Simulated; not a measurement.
Results of a calculation; reference values are marked as such.
All-electron atom: the titanium ion Ti+ in [Ar] 3d2 4s1 (the NIST ground configuration). Code: a radial shooting solver on a logarithmic mesh with Libxc functionals. Model: non-relativistic Kohn-Sham, PBE, spin-polarised, spherical densities, point nucleus; open shells are filled with parallel spins first.

Unscreened Slater integrals over Kohn-Sham orbitals (hartree). They are taken over the spin-up orbitals. Empty in this configuration: 4p.

\begin{tabular}{lr}
integral & value \\ \hline
F0(4s,4s) & 0.28592 \\
F0(4s,3d) & 0.35116 \\
G2(4s,3d) & 0.058939 \\
F0(4s,3p) & 0.36542 \\
G1(4s,3p) & 0.024535 \\
F0(4s,3s) & 0.36771 \\
G0(4s,3s) & 0.017135 \\
F0(4s,4p) & 0.25541 \\
G1(4s,4p) & 0.16598 \\
F0(3d,3d) & 0.62110 \\
F2(3d,3d) & 0.28051 \\
F4(3d,3d) & 0.17322 \\
F0(3d,3p) & 0.70836 \\
F2(3d,3p) & 0.32699 \\
G1(3d,3p) & 0.40728 \\
G3(3d,3p) & 0.24351 \\
F0(3d,3s) & 0.72782 \\
G2(3d,3s) & 0.30488 \\
F0(3d,4p) & 0.29595 \\
F2(3d,4p) & 0.076515 \\
G1(3d,4p) & 0.040268 \\
G3(3d,4p) & 0.031634 \\
F0(3p,3p) & 0.83060 \\
F2(3p,3p) & 0.41635 \\
F0(3p,3s) & 0.85782 \\
G1(3p,3s) & 0.56974 \\
F0(3p,4p) & 0.30499 \\
F2(3p,4p) & 0.055744 \\
G0(3p,4p) & 0.014180 \\
G2(3p,4p) & 0.016290 \\
F0(3s,3s) & 0.88799 \\
F0(3s,4p) & 0.30654 \\
G1(3s,4p) & 0.016976 \\
F0(4p,4p) & 0.23395 \\
F2(4p,4p) & 0.12392 \\
\end{tabular}

Derived for the open shells (J is the average intra-shell exchange parameter used in DFT+U). 3d: Racah B = F2/49 - 5 F4/441 = 0.003761 hartree, C = 35 F4/441 = 0.01375 hartree, C/B = 3.66, F4/F2 = 0.618, J = (F2 + F4)/14 = 0.03241 hartree.

Cost: the run behind this took 0.2 s on one thread (processor not recorded).
